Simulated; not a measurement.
Rf+, configuration [Rn] 5f14 6d0.5 7s2 6f0.5 (fractional occupations, a model configuration). Method: Dirac Kohn-Sham, exchange-only LDA, spin-unpolarised, spherical densities, finite nucleus; open shells are shared between the two j in proportion to 2j + 1; Fermi nuclear charge, rms radius 5.95 fm (estimated from 0.836 A^(1/3) + 0.57 fm); computed with a radial shooting solver on a logarithmic mesh with Libxc functionals.

Unscreened Slater integrals over Kohn-Sham orbitals (cm^-1). Large and small components are both included. Empty in this configuration: 7p1/2.

| integral | value |
|---|---|
| F0(6f7/2,6f7/2) | 19108 |
| F2(6f7/2,6f7/2) | 10181 |
| F4(6f7/2,6f7/2) | 6676.8 |
| F6(6f7/2,6f7/2) | 4899.4 |
| F0(6f7/2,6f5/2) | 19133 |
| F2(6f7/2,6f5/2) | 10185 |
| F4(6f7/2,6f5/2) | 6676.8 |
| G2(6f7/2,6f5/2) | 10184 |
| G4(6f7/2,6f5/2) | 6676.7 |
| G6(6f7/2,6f5/2) | 4898.6 |
| F0(6f7/2,6d5/2) | 24504 |
| F2(6f7/2,6d5/2) | 3288.9 |
| F4(6f7/2,6d5/2) | 1130.0 |
| G1(6f7/2,6d5/2) | 1268.9 |
| G3(6f7/2,6d5/2) | 753.65 |
| G5(6f7/2,6d5/2) | 523.48 |
| F0(6f7/2,6d3/2) | 24526 |
| F2(6f7/2,6d3/2) | 2949.1 |
| G3(6f7/2,6d3/2) | 596.73 |
| G5(6f7/2,6d3/2) | 415.81 |
| F0(6f7/2,7p1/2) | 24263 |
| G4(6f7/2,7p1/2) | 1846.3 |
| F0(6f5/2,6f5/2) | 19159 |
| F2(6f5/2,6f5/2) | 10188 |
| F4(6f5/2,6f5/2) | 6676.9 |
| F0(6f5/2,6d5/2) | 24597 |
| F2(6f5/2,6d5/2) | 3338.2 |
| F4(6f5/2,6d5/2) | 1158.5 |
| G1(6f5/2,6d5/2) | 1332.1 |
| G3(6f5/2,6d5/2) | 786.92 |
| G5(6f5/2,6d5/2) | 545.43 |
| F0(6f5/2,6d3/2) | 24620 |
| F2(6f5/2,6d3/2) | 2995.4 |
| G1(6f5/2,6d3/2) | 1053.3 |
| G3(6f5/2,6d3/2) | 626.40 |
| F0(6f5/2,7p1/2) | 24348 |
| G2(6f5/2,7p1/2) | 2885.8 |
| F0(6d5/2,6d5/2) | 81901 |
| F2(6d5/2,6d5/2) | 42690 |
| F4(6d5/2,6d5/2) | 28063 |
| F0(6d5/2,6d3/2) | 84522 |
| F2(6d5/2,6d3/2) | 43948 |
| G2(6d5/2,6d3/2) | 43792 |
| G4(6d5/2,6d3/2) | 28819 |
| F0(6d5/2,7p1/2) | 63361 |
| G3(6d5/2,7p1/2) | 17294 |
| F0(6d3/2,6d3/2) | 87455 |
| F2(6d3/2,6d3/2) | 45642 |
| F0(6d3/2,7p1/2) | 64333 |
| G1(6d3/2,7p1/2) | 22338 |
| F0(7p1/2,7p1/2) | 55210 |

Cost: the calculation behind this took 0.35 s on one thread (processor not recorded).
